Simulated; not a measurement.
C$_{2}$H$_{11}$AlFNSi (`[CH3][Al-]([CH3])([F])[NH2+][SiH3]`), relaxed with RKS PBE0-D4/def2-TZVP from a PBE-D4/def2-SVP geometry. The force threshold is 0.005 eV/Å; the program also tests the step.

Total charge 0; spin multiplicity 1.

Start:

```xyz
17

C     1.035    0.714   -1.777
Al    0.447   -0.825   -0.688
C     1.364   -1.376    0.972
F    -0.236   -2.116   -1.586
N    -1.412   -0.158    0.041
Si   -1.408    1.270    1.157
H     0.242    1.068   -2.474
H     1.905    0.441   -2.414
H     1.356    1.590   -1.170
H     2.282   -1.960    0.743
H     0.730   -2.036    1.606
H     1.688   -0.522    1.606
H    -1.967    0.013   -0.813
H    -1.823   -0.998    0.478
H    -2.812    1.609    1.573
H    -0.591    0.881    2.347
H    -0.800    2.405    0.397
```

Task: How much energy does the relaxation release, and in how many steps? (Best estimate.)

Result: the program gave: 9.04 kJ/mol, in 27 steps, 1 of them rejected.

Task: Which bonds change most? (Estimate.)

Result: The calculation gave: Al2–N5 from 2.105 to 2.075 Å; N5–Si6 from 1.812 to 1.783 Å; Al2–F4 from 1.714 to 1.688 Å; Si6–H16 from 1.495 to 1.476 Å.

Task: Give the relaxed structure. (Estimate.)

Result: The calculation gave: 
```xyz
17

C     1.007    0.502   -2.023
Al    0.388   -0.785   -0.675
C     1.395   -1.041    0.993
F    -0.336   -2.185   -1.277
N    -1.416    0.052   -0.082
Si   -1.406    0.977    1.441
H     0.309    0.607   -2.862
H     1.965    0.195   -2.456
H     1.166    1.501   -1.601
H     2.349   -1.533    0.769
H     0.880   -1.681    1.716
H     1.650   -0.104    1.501
H    -1.718    0.609   -0.877
H    -2.025   -0.763   -0.053
H    -2.702    1.682    1.611
H    -1.199    0.007    2.535
H    -0.306    1.960    1.341
```

Wall times of runs on this molecule (17 atoms): PBE0-D4/def2-SVP single point, 0.95 s; PBE0-D4/def2-TZVP relaxation, 65 s. They ran on 4 threads of AMD EPYC 9R45. The hosts were shared, so the times are rough. The program was a development build.
